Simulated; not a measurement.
Reaction (ligand exchange at a B–C bond): `BC1O[AsH][SiH2]1` + `CO[SiH2]N` → `BN[SiH2]OC` + `C1O[AsH][SiH2]1`

Program: an electronic-structure code. Geometries: PBE0-D4/def2-TZVP. ΔE: electronic, gas phase. CBS: MP2 limit from def2 TZ/QZ plus the TZ coupled-cluster correction, frozen cores. This one scheme is used for every species. DFT in def2-TZVPP. For As outer-core shells are correlated without core-valence functions, which leaves a few kJ/mol of doubt a bond. Scalar relativity is left out up to krypton. One conformer a species, not always the lowest.

| level | ΔE (eV) |
| --- | --- |
| ωB97X-V | -1.15 |
| ωB97M-V | -1.11 |
| B2PLYP | -1.19 |
| HF/def2-TZVPP | -1.39 |
| CCSD/def2-TZVPP | -1.20 |
| CCSD(T)/def2-TZVPP | -1.16 |
| MP2/def2-QZVPP | -1.13 |
| SCS-MP2/def2-QZVPP | -1.20 |

(1) What does CCSD(T)/CBS give? (An estimate is asked.)

Largest T1 diagnostic among the species: 0.014.

Answers

(1) The program gave: -1.14 eV. The listed levels differ from it by -0.01, 0.03, -0.05, -0.25, -0.06, -0.02, 0.01, -0.06 eV.

From PBE to PBE0 (25 % exact exchange), in def2-TZVPP and without D4, ΔE moves by −0.05 eV. The D4 term adds +0.05 eV with B3LYP and +0.03 eV with PBE0; it sums over pairs of atoms, weighted by their polarisabilities, and B3LYP, whose exchange is more repulsive, gets the larger term. In def2-TZVPP, CCSD(T) changes the Hartree–Fock value by +0.23 eV (the triples alone add +0.04 eV) and MP2 changes it by +0.24 eV.

B3LYP here is the variant with VWN-RPA as its local correlation; programs differ in this.

CCSD(T)/CBS has its own doubt, a few kJ/mol and more with outer-core shells, so smaller differences from it don't rank the levels.

Wall-clock times of runs on species here (9 to 13 atoms): PBE0-D4/def2-TZVPP single point (4 runs), 2.5 to 3.4 s each on 2 to 4 threads; CCSD(T)/def2-TZVPP single point (4 runs), 8 s to 4.2 min each on 2 to 4 threads, plus one NVIDIA H100 GPU for one of the runs. They ran on various AMD EPYC, Arm Neoverse and Intel Xeon processors. The hosts and some GPUs were shared with other jobs. The program was a development build.
